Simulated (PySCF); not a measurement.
## Heteronuclear NMR

Cartesian coordinates in Å; atom numbers follow the order of the lines, from 1:
```xyz
20

C    -2.6252    1.4142    0.1184
N    -1.7587    0.3075   -0.2100
Si   -2.5103   -1.1348   -0.8055
Si   -0.0974    0.5884    0.2117
N     0.6561   -0.8099   -0.5072
C     1.8850   -1.0128   -0.4878
C     2.8281   -0.0594    0.1736
N     4.1358   -0.3804    0.1287
O     2.4016    0.9429    0.7128
H    -2.8170    1.4552    1.1953
H    -2.1592    2.3582   -0.1671
H    -3.5808    1.3312   -0.3954
H    -2.8619   -0.9490   -2.2237
H    -3.7586   -1.3360   -0.0514
H    -1.6200   -2.2704   -0.6168
H     0.2783    1.8444   -0.4371
H     0.0227    0.6096    1.6708
H     2.3057   -1.9010   -0.9605
H     4.8110    0.2302    0.5610
H     4.4595   -1.2173   -0.3226
```

[PySCF 2.14.0 with density-fitted response routines: shielding tensors at PBE0/pcSseg-1 (GIAO); GFN2-xTB structure; rapidly exchanging positions averaged; non-relativistic Hamiltonian; a single conformation; no solvent model]

(1) Predict the ²⁹Si NMR data.

(2) Predict the ¹⁵N NMR data.

(3) Predict the ¹⁷O NMR data.

## Answers

(1) 
```csv
atoms,environment,σ (ppm),δ (ppm)
Si4,"silicon bonded to 2 N, 2 H",385.8,-37.1
Si3,"silicon bonded to N, 3 H",404.5,-52.5
```

Shieldings were converted by a linear fit to measured shifts: ²⁹Si (scatter 8.9 ppm rms, 25.8 ppm with the 6 outliers that the fit left out vs TMS, solution or neat liquid). A few per cent of atoms miss by over 2 rms, more outside the fitted compound classes.

On a 600 MHz spectrometer ²⁹Si resonates near 119.2 MHz, so 1 ppm is 119.2 Hz.

(2) 
```csv
atoms,environment,σ (ppm),δ (ppm)
N5,imine nitrogen,-183.2,20.7
N8,amide-type nitrogen,152.1,-288.2
N2,"nitrogen bonded to C, 2 Si",261.4,-388.9
```

Shieldings were converted by a linear fit to measured shifts: ¹⁵N (scatter 6.3 ppm rms vs CH3NO2, solution or neat liquid). Occasional misses reach two or three times the rms, and more in compound classes unlike the fitted ones.

On a 400 MHz spectrometer ¹⁵N resonates near 40.5 MHz, so 1 ppm is 40.5 Hz.

(3) 
| atoms | environment | σ (ppm) | δ (ppm) |
| --- | --- | --- | --- |
| O9 | amide-type carbonyl oxygen | -63.6 | 324.7 |

Shieldings were converted by a linear fit to measured shifts: ¹⁷O (scatter 10.7 ppm rms, 12.2 ppm with the 3 outliers that the fit left out vs liquid water, solution or neat liquid). Occasional misses reach two or three times the rms, and more in compound classes unlike the fitted ones.

On a 600 MHz spectrometer ¹⁷O resonates near 81.3 MHz, so 1 ppm is 81.3 Hz.

Hydrogen bonding in solution shields acid and N–H amide carbonyl oxygens by tens of ppm.

Timing: the PBE0/pcSseg-1 NMR shielding run behind this (20 atoms in its input) took 1.9 min on one thread of Arm Neoverse N1, with a peak memory of 1 GiB. The host was shared with other jobs, which can slow a run.
